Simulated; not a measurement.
`C[S][Ge][Cl]` + `[SH][GaH2]` → `C[S][GeH]` + `[SH][GaH][Cl]`  (redistribution)

Calculated with an electronic-structure code (gas phase, PBE0-D4/def2-TZVP geometries, no zero-point term in ΔE). CBS: MP2 limit from def2 TZ/QZ plus the TZ coupled-cluster correction, frozen cores. Functionals use def2-TZVPP. B3LYP here is the variant with VWN-RPA as its local correlation; programs differ in this. HSE06 is defined as in plane-wave codes. For Ga, Ge outer-core shells are correlated without core-valence functions, which leaves a few kJ/mol of doubt a bond. Scalar relativity is left out up to krypton. Each species was taken in one conformer, which may not be the lowest.

```csv
level,ΔE (kJ/mol),difference from CCSD(T)/CBS
LDA (SPW92),7.2,11.5
PBE-D4,7.0,11.3
revPBE-D4,7.4,11.7
r2SCAN-D4,0.1,4.4
B97M-V,1.4,5.7
PBE0-D4,-0.3,4.0
B3LYP-D4,4.7,9.0
r2SCANh-D4,-1.7,2.6
r2SCAN0-D4,-4.4,-0.1
HSE06-D4,-0.4,3.9
BHLYP-D4,-3.1,1.2
CAM-B3LYP-D4,0.5,4.8
ωB97X-V,-3.4,0.9
ωB97M-V,-1.0,3.3
B2PLYP,-1.3,3.0
PBE-QIDH,-7.1,-2.8
PBE,5.3,9.6
BLYP,7.4,11.7
r2SCAN,-0.3,4.0
PBE0,-1.8,2.5
B3LYP,2.0,6.3
r2SCANh,-2.2,2.1
r2SCAN0,-4.9,-0.6
HSE06,-1.8,2.5
BHLYP,-5.3,-1.0
CAM-B3LYP,-1.1,3.2
LC-ωPBE,-6.8,-2.5
RPA@PBE/def2-TZVPP,-6.3,-2.0
HF/def2-SVP,-18.7,-14.4
MP2/def2-SVP,-14.7,-10.4
CCSD/def2-SVP,-17.3,-13.0
HF/def2-TZVPP,-17.1,-12.8
MP2/def2-TZVPP,-5.2,-0.9
SCS-MP2/def2-TZVPP,-6.8,-2.5
CCSD/def2-TZVPP,-10.5,-6.2
CCSD(T)/def2-TZVPP,-7.7,-3.4
HF/def2-QZVPP,-16.4,-12.1
MP2/def2-QZVPP,-3.0,1.3
SCS-MP2/def2-QZVPP,-4.9,-0.6
HF/CBS(def2),-16.3,-12.0
CCSD(T)/CBS,-4.3,0
```

Question: What do rigid-rotor, harmonic-oscillator terms from PBE0-D4/def2-TZVP frequencies (298.15 K, 1 bar) make of the CCSD(T)/CBS value? (Estimate.)

Answer: the program gave: ΔZPE = +1.0 kJ/mol, ΔH = -4.4 kJ/mol, ΔS = -8 J/(mol·K), ΔG = -2.1 kJ/mol. Modes under 50 cm⁻¹ make the entropy rough.

Largest T1 diagnostic among the species: 0.015.

In def2-TZVPP, CCSD(T) changes the Hartree–Fock value by +9.4 kJ/mol (the triples alone add +2.8 kJ/mol) and MP2 changes it by +11.8 kJ/mol. At CCSD(T), def2-SVP lies −11.1 kJ/mol from the extrapolated value and def2-TZVPP −3.4 kJ/mol. From r2SCAN to r2SCAN0 (25 % exact exchange), in def2-TZVPP and without D4, ΔE moves by −4.6 kJ/mol.

CCSD(T)/CBS has its own doubt, a few kJ/mol and more with outer-core shells, so smaller differences from it don't rank the levels.

Wall-clock times of runs on species here (5 to 7 atoms): revPBE-D4/def2-TZVPP single point (4 runs), 0.9 to 2 s each; PBE0-D4/def2-TZVPP single point (4 runs), 1.2 to 3.9 s each; B3LYP-D4/def2-TZVPP single point (4 runs), 1.6 to 5.5 s each; r2SCAN0-D4/def2-TZVPP single point (4 runs), 2.3 to 5.5 s each; MP2/def2-QZVPP single point (3 runs), 6.5 to 23 s each; PBE0-D4/def2-TZVP vibrational analysis (4 runs), 30 s to 2.2 min each. They ran on 2 to 4 threads of Arm Neoverse V2 (where recorded). Some hosts were shared, and the program was a development build.
